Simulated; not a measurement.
An input meant for `c1c[se]c(-c2ccc(-c3ccc(-c4ccc(-c5ccc[se]5)[se]4)[se]3)[se]2)c1` (charge 0, singlet; scaled by 0.92).

```yaml
crystal:
  periodic: [false, false, false]
  atoms:
    - {symbol: C, position_ang: [-8.365370, -0.521890, -0.106740]}
    - {symbol: C, position_ang: [-8.365998, -0.779567, 1.136361]}
    - {symbol: Se, position_ang: [-6.769312, -0.806640, 1.773067]}
    - {symbol: C, position_ang: [-6.189561, -0.436984, 0.169684]}
    - {symbol: C, position_ang: [-4.899097, -0.295092, -0.106347]}
    - {symbol: C, position_ang: [-4.364382, -0.019436, -1.240030]}
    - {symbol: C, position_ang: [-3.066081, 0.066885, -1.252821]}
    - {symbol: C, position_ang: [-2.472580, -0.133159, -0.132156]}
    - {symbol: C, position_ang: [-1.182889, -0.107987, 0.142931]}
    - {symbol: C, position_ang: [-0.588088, -0.306177, 1.263438]}
    - {symbol: C, position_ang: [0.709746, -0.218301, 1.246327]}
    - {symbol: C, position_ang: [1.242957, 0.056155, 0.111103]}
    - {symbol: C, position_ang: [2.516846, 0.204431, -0.198173]}
    - {symbol: C, position_ang: [3.044058, 0.478548, -1.335713]}
    - {symbol: C, position_ang: [4.342360, 0.568098, -1.358237]}
    - {symbol: C, position_ang: [4.941906, 0.372089, -0.242001]}
    - {symbol: C, position_ang: [6.238557, 0.400657, 0.024193]}
    - {symbol: C, position_ang: [6.840047, 0.202116, 1.137383]}
    - {symbol: C, position_ang: [8.147652, 0.295130, 1.104178]}
    - {symbol: C, position_ang: [8.636746, 0.570841, -0.033843]}
    - {symbol: Se, position_ang: [7.410251, 0.745541, -1.226406]}
    - {symbol: Se, position_ang: [3.770406, 0.032553, 1.007142]}
    - {symbol: Se, position_ang: [-0.003661, 0.231206, -1.100775]}
    - {symbol: Se, position_ang: [-3.658154, -0.473448, 1.104567]}
    - {symbol: C, position_ang: [-7.181393, -0.334829, -0.636565]}
    - {symbol: H, position_ang: [-9.219830, -0.466055, -0.646157]}
    - {symbol: H, position_ang: [-9.159323, -0.955269, 1.734685]}
    - {symbol: H, position_ang: [-4.923053, 0.121938, -2.071034]}
    - {symbol: H, position_ang: [-2.546832, 0.280052, -2.095816]}
    - {symbol: H, position_ang: [-1.104732, -0.518053, 2.108266]}
    - {symbol: H, position_ang: [1.272048, -0.357159, 2.076979]}
    - {symbol: H, position_ang: [2.478068, 0.615963, -2.164070]}
    - {symbol: H, position_ang: [4.854614, 0.779850, -2.205732]}
    - {symbol: H, position_ang: [6.330955, -0.013062, 1.985990]}
    - {symbol: H, position_ang: [8.726250, 0.157845, 1.922837]}
    - {symbol: H, position_ang: [9.608781, 0.686961, -0.279377]}
    - {symbol: H, position_ang: [-7.051913, -0.123751, -1.617122]}
basis:
  gaussian: {orbitals: cc-pVDZ, fitting: {mean_field: def2-universal-jkfit}}
magnetization: {spin_polarized: true, initial_magnetization: 4}
hamiltonian: {xc: {name: B3LYP}}
output: {forces: true}
```

```sh
$ dft run in.yaml --threads 2 --pin off --events-out ev --progress --plain --max-ram 22528MiB --backend cuda --devices 0, --max-vram 18GiB
```

Output, abridged:

```
Functional definition: B3LYP
3046 factors; integrals over basis functions are off by at most 1.7e-1 eV
mean field evaluation 1: about -347597.3384 eV, gradient 1.1e2 eV
mean field evaluation 2: about -347403.6104 eV, gradient 2.0e2 eV
mean field evaluation 4: about -347606.7184 eV, gradient 7.7e1 eV
mean field evaluation 8: about -347666.2488 eV, gradient 1.9e0 eV
mean field evaluation 16: about -347666.2831 eV, gradient 2.3e-2 eV
mean field evaluation 32: about -347666.2831 eV, gradient 1.4e-4 eV
mean field -347666.28313408 eV, -12776.5002485067 hartree, gradient 2.3e-5 eV, S^2 6.015687; 4 other end points of the search recorded, 0 dependent functions left out
reference -347666.28363620 eV, -12776.5002669594 hartree; 153, 149 occupied and 322, 326 virtual orbitals, 3046 factors
Total energy: -347666.28363620 eV, -12776.5002669594 hartree
Atom 0 at    -8.365370    -0.521890    -0.106740 Å, force    -2.474559     0.723658    -4.273899 eV/Å
Atom 1 at    -8.365998    -0.779567     1.136361 Å, force    -1.922855    -1.077624     4.590744 eV/Å
Atom 2 at    -6.769312    -0.806640     1.773067 Å, force     2.929731    -1.279499     7.095502 eV/Å
Atom 3 at    -6.189561    -0.436984     0.169684 Å, force     4.548464    -0.102754     1.928788 eV/Å
Atom 4 at    -4.899097    -0.295092    -0.106347 Å, force    -3.465658    -1.083964     4.048302 eV/Å
Atom 5 at    -4.364382    -0.019436    -1.240030 Å, force     0.537026     1.297394    -5.965890 eV/Å
Atom 6 at    -3.066081     0.066885    -1.252821 Å, force    -0.713496     1.072675    -5.264058 eV/Å
Atom 7 at    -2.472580    -0.133159    -0.132156 Å, force     1.739114    -0.608981     3.387597 eV/Å
Atom 8 at    -1.182889    -0.107987     0.142931 Å, force    -1.317738     0.470283    -2.633293 eV/Å
Atom 9 at    -0.588088    -0.306177     1.263438 Å, force    -1.090584    -1.001468     4.396346 eV/Å
Atom 10 at     0.709746    -0.218301     1.246327 Å, force     1.333794    -0.835541     4.364735 eV/Å
Atom 11 at     1.242957     0.056155     0.111103 Å, force     1.152309     0.635553    -2.657591 eV/Å
Atom 12 at     2.516846     0.204431    -0.198173 Å, force    -1.520519    -0.838165     3.503045 eV/Å
Atom 13 at     3.044058     0.478548    -1.335713 Å, force     0.457622     1.141882    -5.276083 eV/Å
Atom 14 at     4.342360     0.568098    -1.358237 Å, force    -0.918786     1.208798    -6.004571 eV/Å
Atom 15 at     4.941906     0.372089    -0.242001 Å, force     3.615658    -0.625106     4.082318 eV/Å
Atom 16 at     6.238557     0.400657     0.024193 Å, force    -3.362093     0.566300    -3.688317 eV/Å
Atom 17 at     6.840047     0.202116     1.137383 Å, force     0.229134    -1.153105     5.479239 eV/Å
Atom 18 at     8.147652     0.295130     1.104178 Å, force     0.566745    -0.994098     4.822392 eV/Å
Atom 19 at     8.636746     0.570841    -0.033843 Å, force     3.587785     0.987804    -3.513777 eV/Å
Atom 20 at     7.410251     0.745541    -1.226406 Å, force     0.094024     1.630833    -7.596495 eV/Å
Atom 21 at     3.770406     0.032553     1.007142 Å, force    -0.070808    -1.622310     7.672632 eV/Å
Atom 22 at    -0.003661     0.231206    -1.100775 Å, force    -0.183524     1.445571    -6.900400 eV/Å
Atom 23 at    -3.658154    -0.473448     1.104567 Å, force     0.521141    -1.597800     7.663966 eV/Å
Atom 24 at    -7.181393    -0.334829    -0.636565 Å, force    -2.341221     0.880724    -4.962867 eV/Å
Atom 25 at    -9.219830    -0.466055    -0.646157 Å, force    -3.017655     0.208118    -1.959526 eV/Å
Atom 26 at    -9.159323    -0.955269     1.734685 Å, force    -2.884692    -0.610082     2.036170 eV/Å
Atom 27 at    -4.923053     0.121938    -2.071034 Å, force    -1.905981     0.513827    -2.982735 eV/Å
Atom 28 at    -2.546832     0.280052    -2.095816 Å, force     1.740838     0.754322    -3.011895 eV/Å
Atom 29 at    -1.104732    -0.518053     2.108266 Å, force    -1.776103    -0.742098     2.969402 eV/Å
Atom 30 at     1.272048    -0.357159     2.076979 Å, force     1.937697    -0.491219     2.921282 eV/Å
Atom 31 at     2.478068     0.615963    -2.164070 Å, force    -1.910384     0.499355    -2.965582 eV/Å
Atom 32 at     4.854614     0.779850    -2.205732 Å, force     1.708285     0.745476    -3.013897 eV/Å
Atom 33 at     6.330955    -0.013062     1.985990 Å, force    -1.713555    -0.755529     2.999806 eV/Å
Atom 34 at     8.726250     0.157845     1.922837 Å, force     2.025544    -0.497653     2.944873 eV/Å
Atom 35 at     9.608781     0.686961    -0.279377 Å, force     3.474498     0.391811    -0.765251 eV/Å
Atom 36 at    -7.051913    -0.123751    -1.617122 Å, force     0.390803     0.742610    -3.471012 eV/Å
Dipole moment:    -0.039885     0.036315    -0.185196 e Å
```

In this input the spin is set far too high (4 unpaired electrons typed, 0 in the singlet as meant). Self-consistency was reached. The result belongs to that input, not to the species as meant.

B3LYP takes the VWN-RPA correlation.

The run behind this (37 atoms in its input) took 36 s of wall time on one NVIDIA H100 GPU, with 2 threads of AMD EPYC 7R13. The host and GPU were shared with other jobs. The program was a development build.
